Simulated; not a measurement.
Values are calculated unless marked as measured or tabulated.
The americium ion Am94+, 1 electrons, occupied as 1s1. Code: a radial shooting solver on a logarithmic mesh with Libxc functionals. Model: scalar-relativistic Kohn-Sham, SCAN, spin-polarised, spherical densities, finite nucleus; open shells are filled with parallel spins first (spin-orbit coupling, left out, can overturn this in heavy ions); meta-GGA in the generalised Kohn-Sham scheme; Fermi nuclear charge, rms radius 5.9048 fm.

Radial electron density D(r) = 4 pi r^2 rho(r):

```
   r/bohr * D(r) (the largest magnitude, 59.5, reaches the edge; | marks zero)
0.0006118 |    *
0.0006575 |     *
0.0007122 |      *
0.0007654 |      *
0.0008225 |       *
0.0008839 |        *
0.0009499 |         *
 0.001021 |          *
 0.001097 |           *
 0.001179 |            *
 0.001277 |             *
 0.001373 |              *
 0.001475 |               *
 0.001585 |                 *
 0.001703 |                  *
 0.001831 |                    *
 0.001967 |                      *
 0.002114 |                        *
  0.00229 |                          *
 0.002461 |                            *
 0.002645 |                              *
 0.002842 |                                *
 0.003055 |                                  *
 0.003283 |                                    *
 0.003528 |                                      *
 0.003791 |                                         *
 0.004107 |                                           *
 0.004413 |                                             *
 0.004743 |                                               *
 0.005097 |                                                 *
 0.005477 |                                                  *
 0.005886 |                                                    *
 0.006326 |                                                     *
 0.006798 |                                                      *
 0.007364 |                                                      *
 0.007914 |                                                      *
 0.008505 |                                                      *
  0.00914 |                                                     *
 0.009822 |                                                   *
  0.01056 |                                                 *
  0.01134 |                                               *
  0.01219 |                                             *
  0.01321 |                                         *
  0.01419 |                                      *
  0.01525 |                                  *
  0.01639 |                              *
  0.01761 |                           *
  0.01893 |                       *
  0.02034 |                   *
  0.02186 |                *
  0.02368 |            *
  0.02545 |          *
  0.02735 |       *
  0.02939 |     *
  0.03158 |    *
  0.03394 |  *
  0.03648 | *
   0.0392 |*
  0.04246 |*
  0.04563 |*
  0.04904 *
   0.0527 *
```

D(r) has 1 maximum, at r = 0.00760 bohr.

The calculation behind this took 0.09 s on one thread (processor not recorded).
